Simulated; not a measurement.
Ionisation of neutral radon, [Rn], to [Hg] 6p5 as the strength of local exchange is varied. All-electron calculation, Dirac Kohn-Sham, Slater X-alpha exchange (alpha = 2/3 is LDA exchange), no correlation, spin-unpolarised, spherical densities, finite nucleus; Fermi nuclear charge, rms radius 5.6915 fm. Program: a radial shooting solver on a logarithmic mesh with Libxc functionals.

alpha  E(Rn) (hartree)  exchange (hartree)  IE (eV)  -e of the level emptied (eV)  <r> of it (bohr)
0.667      -23590.8328           -402.9167    9.678                 5.819 (6p3/2)             2.631
0.753      -23642.8413           -455.8853   10.556                 6.608 (6p3/2)             2.574
0.759      -23646.4741           -459.5895   10.618                 6.665 (6p3/2)             2.570
0.772      -23654.3472           -467.6190   10.754                 6.788 (6p3/2)             2.562
x          -23748.4232           -563.7637   12.432                 8.319 (6p3/2)             2.469

Which alpha was used in the last row?

Answer. alpha = 0.927. NIST Atomic Spectra Database: 10.749 eV (measured). The Delta-SCF value meets it near alpha = 0.77. Spin polarisation and multiplet splitting are left out, so open shells lie too high by an amount that depends on their filling.

Beside tabulated values, note that spin-unpolarised runs miss the spin-polarisation part of the exchange energy of open shells.

Run times: 10 timed runs behind this took 0.21 to 0.22 s of wall time each (median 0.21 s), on one thread (processor not recorded).
